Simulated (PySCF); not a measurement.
# Computed structure and properties of [La(CO)]3+

System: [La(CO)]3+ (singlet); start: template (C∞v). Method: PySCF 2.14.0, RKS PBE0, La lcecp-1-SVP with ECP46, C def2-SVP, O def2-SVP; non-relativistic Hamiltonian with scalar-relativistic core potentials where named; density fitting; no spin-orbit coupling.

Input of the relaxation:

```python
mol = gto.M(atom='''
La     0.00000     0.00000    -0.52377
C      0.00000     0.00000     1.94183
O      0.00000     0.00000     3.09183''',
    basis={'La': 'lcecp-1-SVP', 'C': 'def2-SVP', 'O': 'def2-SVP'},
    ecp={'La': 'lcecp-1-SVP'},
    charge=3, spin=0)
mf = dft.RKS(mol, xc='PBE0')
mf.grids.atom_grid = (50, 194)  # f atoms: unpruned, at least (60, 302)
mf = mf.density_fit()  # fitting sets: La AutoAux, C def2-universal-JKFIT, O def2-universal-JKFIT
mf.conv_tol = 1e-08; mf.max_cycle = 55
mf.kernel(dm0)  # dm0: converged density of the start geometry
# quasi-Newton relaxation in Cartesian coordinates to a largest gradient under 0.00045 Eh/bohr, steps kept in the point group
```

Run from Python with OMP_NUM_THREADS=2; the lines above give its settings. Where DIIS fails, smearing, a level shift and second-order steps follow.
It took 6.5 s on 2 threads of Arm Neoverse V2 (shared host), from the converged density of the start.

Course of the relaxation:

```tsv
step	energy above end (eV)	largest force component within the symmetry (eV/Å)
0	0.3680	7.104
1	0.3140	9.190
2	0.0501	0.983
3	0.0160	0.664
4	0.0006	0.131
5	0.0000	0.010
6	0.0000	0.001
```

Relaxed geometry (C∞v):

```xyz
3

La    0.0000    0.0000   -0.6972
C     0.0000    0.0000    2.0477
O     0.0000    0.0000    3.1594
```

```tsv
contact	Å
La1–C2 (CO)	2.745
```

On the finer grid (75, 302):

- HOMO: -27.75 eV
- LUMO: -20.49 eV
- Dipole about the centre of mass: 3.38 D
- Set of Mulliken populations of La1 outside the core potential: s 2.05, p 6.03, d 0.21, f 0.01
- D3(BJ) dispersion energy (not in the energies): -0.062 eV

```
atom  Mulliken (e)  Löwdin (e)  spin (e)
 La1          2.70        2.54      0.00
  C2          0.03        0.11      0.00
  O3          0.26        0.36      0.00
```

The large-core potential holds the 4f shell empty.

On the grid (50, 194), as all that follows. Harmonic modes: a minimum; lowest 240 cm⁻¹ (negative: unstable), highest 2409 cm⁻¹, zero-point energy 0.195 eV.

Taking off one CO (charge 0, singlet; the rest: singlet) in vacuum, both parts rigid, costs 2.36 eV; the small basis without counterpoise inflates it. Parting with an electron moved from the ligand to the metal can be far cheaper, even downhill.

Rigid scan of CO along the line from its metal:

(distance to C2 (Å), energy (eV)): (2.44, 0.321), (2.54, 0.126), (2.64, 0.028), (2.74, 0.000), (2.84, 0.022), (2.94, 0.079), (3.14, 0.256)

One start shape was tried, so this needn't be the lowest isomer.
